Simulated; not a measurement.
# Two structures, one formula

The two ends of one reaction step of CH$_{6}$F$_{2}$OSi, closed shell (PBE0-D4/def2-TZVP).

A:

```json
{"atom": "Si1", "x (Å)": "0.4576", "y (Å)": "0.4169", "z (Å)": "1.8446"}
{"atom": "O2", "x (Å)": "0.4641", "y (Å)": "-0.6059", "z (Å)": "-0.8671"}
{"atom": "C3", "x (Å)": "-0.4908", "y (Å)": "-0.0914", "z (Å)": "-1.7725"}
{"atom": "F4", "x (Å)": "-0.8045", "y (Å)": "1.0986", "z (Å)": "1.1614"}
{"atom": "F5", "x (Å)": "0.2426", "y (Å)": "-1.1615", "z (Å)": "1.8692"}
{"atom": "H6", "x (Å)": "0.4488", "y (Å)": "0.8502", "z (Å)": "3.2582"}
{"atom": "H7", "x (Å)": "0.1836", "y (Å)": "-1.4792", "z (Å)": "-0.5828"}
{"atom": "H8", "x (Å)": "1.6989", "y (Å)": "0.7718", "z (Å)": "1.1430"}
{"atom": "H9", "x (Å)": "-0.5698", "y (Å)": "-0.7088", "z (Å)": "-2.6742"}
{"atom": "H10", "x (Å)": "-1.4804", "y (Å)": "0.0076", "z (Å)": "-1.3145"}
{"atom": "H11", "x (Å)": "-0.1501", "y (Å)": "0.9016", "z (Å)": "-2.0653"}
```

B:

```xyz
11
angstrom
Si -0.5383 0.8403 1.2893
O 0.0902 0.0117 0.0634
C -0.5264 -0.3161 -1.1688
F -0.9829 2.2899 0.8270
F -1.8579 0.1452 1.8265
H 0.4558 0.9334 2.3586
H 2.4005 -1.1468 -0.2272
H 2.9887 -1.5314 -0.4814
H 0.1882 -0.8928 -1.7560
H -1.4231 -0.9202 -1.0083
H -0.7947 0.5868 -1.7232
```

Computed with an electronic-structure code (basis: def2-TZVPP); correlated methods freeze the cores. B3LYP uses VWN-RPA correlation.

Task: Which structure is lower at CCSD(T), and by how much? (An estimate is asked for; the value comes from the calculation.)

Result: Computed: B, by 90.8 kJ/mol (electronic energy, against the other). By their contacts, A is a complex of SiH₂F₂ ([F][SiH2][F]) + CH₄O ([CH3][OH]) and B is a complex of CH₄F₂OSi ([CH3][O][SiH]([F])[F]) + H₂.

All methods give the same order:

```tsv
method	E(B) − E(A) (kJ/mol)
SPW92	-82.1
PBE-D4	-83.8
BLYP-D4	-91.2
r2SCAN-D4	-92.6
B97M-V	-90.6
PBE0-D4	-84.9
B3LYP-D4	-91.0
r2SCAN0-D4	-91.9
BHLYP-D4	-91.8
CAM-B3LYP-D4	-90.9
wB97X-V	-87.9
wB97M-V	-89.2
B2PLYP	-92.5
PBE-QIDH	-90.3
RPA on PBE	-87.2
HF	-92.7
MP2	-96.5
CCSD	-89.7
CCSD(T)	-90.8
```

The T1 diagnostic stays at or below 0.012.

Labels in which every atom is bracketed show which atoms are joined, not bond orders.

For scale, one of the runs: CCSD(T)/def2-TZVPP, 250 basis functions, launched by `dft run in.yaml --threads 8 --pin off --events-out ev --progress --plain --max-ram 19148MiB`. Time: 110 s of wall clock on 8 CPU threads of an Arm Neoverse V1; the host was shared. Peak host memory: 5.7 GiB.
